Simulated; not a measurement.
No, configuration [Rn] 5f14 7s2. All-electron calculation, non-relativistic Kohn-Sham, PBE, spin-polarised, spherical densities, point nucleus; relativity is left out, which matters for an element this heavy. Program: a radial shooting solver on a logarithmic mesh with Libxc functionals.

Unscreened Slater integrals over Kohn-Sham orbitals (eV). They are taken over the spin-up orbitals.

\begin{tabular}{lr}
integral & value \\ \hline
F0(7s,7s) & 5.3843 \\
F0(7s,5f) & 6.9893 \\
G3(7s,5f) & 0.18951 \\
F0(7s,6p) & 6.7653 \\
G1(7s,6p) & 0.38546 \\
F0(7s,6s) & 6.8303 \\
G0(7s,6s) & 0.21438 \\
F0(5f,5f) & 25.548 \\
F2(5f,5f) & 12.690 \\
F4(5f,5f) & 8.3093 \\
F6(5f,5f) & 6.1137 \\
F0(5f,6p) & 17.243 \\
F2(5f,6p) & 6.5670 \\
G2(5f,6p) & 3.4154 \\
G4(5f,6p) & 2.6149 \\
F0(5f,6s) & 18.997 \\
G3(5f,6s) & 3.8870 \\
F0(6p,6p) & 14.518 \\
F2(6p,6p) & 7.9128 \\
F0(6p,6s) & 15.392 \\
G1(6p,6s) & 10.559 \\
F0(6s,6s) & 16.483 \\
\end{tabular}

The calculation behind this needed 0.52 s on one thread (processor not recorded).
